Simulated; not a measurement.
Molecular dynamics of Ge$_{2}$H$_{6}$

Input file:

```yaml
crystal:
  periodic: [false, false, false]
  atoms:
    - { symbol: Ge, position_ang: [0.013745, 0.023588, 0.009903] }
    - { symbol: H, position_ang: [0.536967, -0.208765, 1.434654] }
    - { symbol: H, position_ang: [1.202748, 0.36055, -0.901347] }
    - { symbol: H, position_ang: [-0.946207, 1.221797, 0.028105] }
    - { symbol: Ge, position_ang: [-1.144196, -1.982705, -0.808944] }
    - { symbol: H, position_ang: [-2.275869, -2.373123, 0.152539] }
    - { symbol: H, position_ang: [-1.746908, -1.7196, -2.196467] }
    - { symbol: H, position_ang: [-0.161881, -3.158041, -0.914843] }
basis:
  gaussian: { orbitals: def2-SVP }
hamiltonian:
  xc: hf
md:
  timestep: 0.5
  n_steps: 100
  ensemble: nvt_langevin
  temperature: 400.0
  initial_velocities: maxwell_boltzmann
  seed: 307405
  friction: 0.5
```

Launched with:

```bash
$ dft run input.yaml --threads 1 --pin off --max-ram 2048MiB --backend cpu --events-out ev --progress --plain --runs-dir out
```

It starts from a relaxed structure.

Output, in part (one step line in 2, the closing report, with atoms numbered from 0):

```
md step     0: t =     0.00 fs  T =   350.0 K  F+E_penalty+E_count = -113027.65988460 eV  E_kin = 0.361928 eV  (26 SCF iters)
md step     2: t =     1.00 fs  T =   310.8 K  F+E_penalty+E_count = -113027.63309449 eV  E_kin = 0.321392 eV  (22 SCF iters)
md step     4: t =     2.00 fs  T =   285.4 K  F+E_penalty+E_count = -113027.57892919 eV  E_kin = 0.295163 eV  (22 SCF iters)
md step     6: t =     3.00 fs  T =   382.9 K  F+E_penalty+E_count = -113027.54041763 eV  E_kin = 0.395915 eV  (22 SCF iters)
md step     8: t =     4.00 fs  T =   440.5 K  F+E_penalty+E_count = -113027.51235554 eV  E_kin = 0.455491 eV  (22 SCF iters)
md step    10: t =     5.00 fs  T =   260.4 K  F+E_penalty+E_count = -113027.49490550 eV  E_kin = 0.269321 eV  (22 SCF iters)
md step    12: t =     6.00 fs  T =   275.9 K  F+E_penalty+E_count = -113027.53325840 eV  E_kin = 0.285291 eV  (22 SCF iters)
md step    14: t =     7.00 fs  T =   319.9 K  F+E_penalty+E_count = -113027.57547876 eV  E_kin = 0.330826 eV  (22 SCF iters)
md step    16: t =     8.00 fs  T =   241.2 K  F+E_penalty+E_count = -113027.59826052 eV  E_kin = 0.249387 eV  (22 SCF iters)
md step    18: t =     9.00 fs  T =   430.9 K  F+E_penalty+E_count = -113027.58267473 eV  E_kin = 0.445593 eV  (22 SCF iters)
md step    20: t =    10.00 fs  T =   435.0 K  F+E_penalty+E_count = -113027.56428729 eV  E_kin = 0.449851 eV  (22 SCF iters)
md step    22: t =    11.00 fs  T =   398.8 K  F+E_penalty+E_count = -113027.54592599 eV  E_kin = 0.412430 eV  (22 SCF iters)
md step    24: t =    12.00 fs  T =   397.1 K  F+E_penalty+E_count = -113027.51444412 eV  E_kin = 0.410674 eV  (22 SCF iters)
md step    26: t =    13.00 fs  T =   595.6 K  F+E_penalty+E_count = -113027.50585505 eV  E_kin = 0.615880 eV  (22 SCF iters)
md step    28: t =    14.00 fs  T =   514.9 K  F+E_penalty+E_count = -113027.48464251 eV  E_kin = 0.532401 eV  (22 SCF iters)
md step    30: t =    15.00 fs  T =   151.3 K  F+E_penalty+E_count = -113027.44320542 eV  E_kin = 0.156463 eV  (22 SCF iters)
md step    32: t =    16.00 fs  T =   338.2 K  F+E_penalty+E_count = -113027.42589401 eV  E_kin = 0.349716 eV  (22 SCF iters)
md step    34: t =    17.00 fs  T =   684.2 K  F+E_penalty+E_count = -113027.44882602 eV  E_kin = 0.707558 eV  (22 SCF iters)
md step    36: t =    18.00 fs  T =   589.7 K  F+E_penalty+E_count = -113027.46836563 eV  E_kin = 0.609764 eV  (22 SCF iters)
md step    38: t =    19.00 fs  T =   357.9 K  F+E_penalty+E_count = -113027.42927482 eV  E_kin = 0.370097 eV  (22 SCF iters)
md step    40: t =    20.00 fs  T =   399.5 K  F+E_penalty+E_count = -113027.40468314 eV  E_kin = 0.413086 eV  (22 SCF iters)
md step    42: t =    21.00 fs  T =   343.9 K  F+E_penalty+E_count = -113027.40458846 eV  E_kin = 0.355593 eV  (22 SCF iters)
md step    44: t =    22.00 fs  T =   384.3 K  F+E_penalty+E_count = -113027.42334530 eV  E_kin = 0.397448 eV  (22 SCF iters)
md step    46: t =    23.00 fs  T =   524.0 K  F+E_penalty+E_count = -113027.45103238 eV  E_kin = 0.541841 eV  (22 SCF iters)
md step    48: t =    24.00 fs  T =   392.3 K  F+E_penalty+E_count = -113027.46434679 eV  E_kin = 0.405683 eV  (27 SCF iters)
md step    50: t =    25.00 fs  T =   382.9 K  F+E_penalty+E_count = -113027.42028494 eV  E_kin = 0.395903 eV  (22 SCF iters)
md step    52: t =    26.00 fs  T =   500.3 K  F+E_penalty+E_count = -113027.34613079 eV  E_kin = 0.517329 eV  (22 SCF iters)
md step    54: t =    27.00 fs  T =   405.8 K  F+E_penalty+E_count = -113027.28218488 eV  E_kin = 0.419673 eV  (22 SCF iters)
md step    56: t =    28.00 fs  T =   596.5 K  F+E_penalty+E_count = -113027.24427635 eV  E_kin = 0.616798 eV  (22 SCF iters)
md step    58: t =    29.00 fs  T =   426.9 K  F+E_penalty+E_count = -113027.24736583 eV  E_kin = 0.441410 eV  (22 SCF iters)
md step    60: t =    30.00 fs  T =   460.3 K  F+E_penalty+E_count = -113027.26432255 eV  E_kin = 0.476016 eV  (21 SCF iters)
md step    62: t =    31.00 fs  T =   551.0 K  F+E_penalty+E_count = -113027.27290601 eV  E_kin = 0.569745 eV  (21 SCF iters)
md step    64: t =    32.00 fs  T =   611.9 K  F+E_penalty+E_count = -113027.27444683 eV  E_kin = 0.632735 eV  (22 SCF iters)
md step    66: t =    33.00 fs  T =   404.3 K  F+E_penalty+E_count = -113027.34872035 eV  E_kin = 0.418126 eV  (21 SCF iters)
md step    68: t =    34.00 fs  T =   306.9 K  F+E_penalty+E_count = -113027.40614493 eV  E_kin = 0.317366 eV  (22 SCF iters)
md step    70: t =    35.00 fs  T =   436.1 K  F+E_penalty+E_count = -113027.43295936 eV  E_kin = 0.450953 eV  (22 SCF iters)
md step    72: t =    36.00 fs  T =   379.8 K  F+E_penalty+E_count = -113027.42770666 eV  E_kin = 0.392765 eV  (22 SCF iters)
md step    74: t =    37.00 fs  T =   359.3 K  F+E_penalty+E_count = -113027.41288384 eV  E_kin = 0.371507 eV  (22 SCF iters)
md step    76: t =    38.00 fs  T =   216.1 K  F+E_penalty+E_count = -113027.39374711 eV  E_kin = 0.223414 eV  (22 SCF iters)
md step    78: t =    39.00 fs  T =   224.2 K  F+E_penalty+E_count = -113027.39882210 eV  E_kin = 0.231837 eV  (20 SCF iters)
md step    80: t =    40.00 fs  T =   470.9 K  F+E_penalty+E_count = -113027.38639398 eV  E_kin = 0.486940 eV  (22 SCF iters)
md step    82: t =    41.00 fs  T =   381.2 K  F+E_penalty+E_count = -113027.36001917 eV  E_kin = 0.394203 eV  (22 SCF iters)
md step    84: t =    42.00 fs  T =   165.1 K  F+E_penalty+E_count = -113027.34921460 eV  E_kin = 0.170735 eV  (22 SCF iters)
md step    86: t =    43.00 fs  T =   297.3 K  F+E_penalty+E_count = -113027.34879769 eV  E_kin = 0.307415 eV  (22 SCF iters)
md step    88: t =    44.00 fs  T =   462.2 K  F+E_penalty+E_count = -113027.31093641 eV  E_kin = 0.477956 eV  (21 SCF iters)
md step    90: t =    45.00 fs  T =   634.1 K  F+E_penalty+E_count = -113027.26278378 eV  E_kin = 0.655700 eV  (21 SCF iters)
md step    92: t =    46.00 fs  T =   490.0 K  F+E_penalty+E_count = -113027.22943881 eV  E_kin = 0.506702 eV  (21 SCF iters)
md step    94: t =    47.00 fs  T =   528.3 K  F+E_penalty+E_count = -113027.24840976 eV  E_kin = 0.546353 eV  (22 SCF iters)
md step    96: t =    48.00 fs  T =   357.9 K  F+E_penalty+E_count = -113027.24339489 eV  E_kin = 0.370119 eV  (22 SCF iters)
md step    98: t =    49.00 fs  T =   195.3 K  F+E_penalty+E_count = -113027.24361191 eV  E_kin = 0.201968 eV  (27 SCF iters)
md step   100: t =    50.00 fs  T =   331.0 K  F+E_penalty+E_count = -113027.26898819 eV  E_kin = 0.342245 eV  (27 SCF iters)
Total energy: -113027.26898819 eV, -4153.6755226814 hartree
Atom 0 at     0.004555     0.024999    -0.012595 Å, force     0.041297     0.713306    -0.897528 eV/Å
Atom 1 at     0.487441     0.165022     1.421360 Å, force     0.343195    -0.550024     0.133417 eV/Å
Atom 2 at     1.038234     0.317393    -1.104090 Å, force     0.513744     0.111116     0.259387 eV/Å
Atom 3 at    -0.944437     1.217235    -0.113263 Å, force    -0.419955     0.055891    -0.132808 eV/Å
Atom 4 at    -1.158608    -1.946906    -0.824309 Å, force    -0.903823    -0.935472     0.795023 eV/Å
Atom 5 at    -2.211975    -2.092970     0.314548 Å, force    -0.209166    -0.024530    -0.407943 eV/Å
Atom 6 at    -1.907836    -1.748268    -2.206489 Å, force     0.645389    -0.100665     0.743551 eV/Å
Atom 7 at    -0.429359    -3.334878    -0.677752 Å, force    -0.010681     0.730378    -0.493099 eV/Å
Dipole moment:     0.081332    -0.039990    -0.025425 e Å
```

The run went to its last step. A run of 0.05 ps of so small a system gives no equilibrium averages. The friction is so strong that the motion is overdamped, so the time scale means little.

The same pairs are bonded in the first frame and the last. Pairs count as bonded within 1.25 times the sum of covalent radii (0.12 Å more for H–H).

Last frame:

```xyz
8
Properties=species:S:1:pos:R:3
Ge 0.005 0.025 -0.013
H 0.487 0.165 1.421
H 1.038 0.317 -1.104
H -0.944 1.217 -0.113
Ge -1.159 -1.947 -0.824
H -2.212 -2.093 0.315
H -1.908 -1.748 -2.207
H -0.429 -3.335 -0.678
```

Time of the run: 5.2 min on 1 thread of Intel(R) Xeon(R) Platinum 8375C CPU @ 2.90GHz (Ice Lake), with other jobs on the host, peak memory 0.22 GiB.
